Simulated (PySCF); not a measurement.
Ligand exchange on a metal centre used in film growth or etching (Ti NH2-CH3). Isolated molecules, 0 K electronic values unless said otherwise. One relaxed conformer stands for each flexible species; it need not be the lowest.

Level of theory: PBE-D3(BJ)/def2-TZVP // TPSS-D3(BJ)/def2-SVP (PySCF). All candidates: neutral, multiplicity 1. 

```json
{
 "HOMO–LUMO gap": "3.67 eV",
 "HOMO": "-5.55 eV",
 "LUMO": "-1.88 eV"
}
```

Question: Say which member has these values.
A. [Ti(NH2)3(CH3)]
B. [Ti(CH3)4]
C. [Ti(NH2)(CH3)3]

Answer: A, [Ti(NH2)3(CH3)]. The others give [Ti(CH3)4]: 3.45 eV, -6.14 eV, -2.69 eV; [Ti(NH2)(CH3)3]: 3.26 eV, -5.91 eV, -2.65 eV
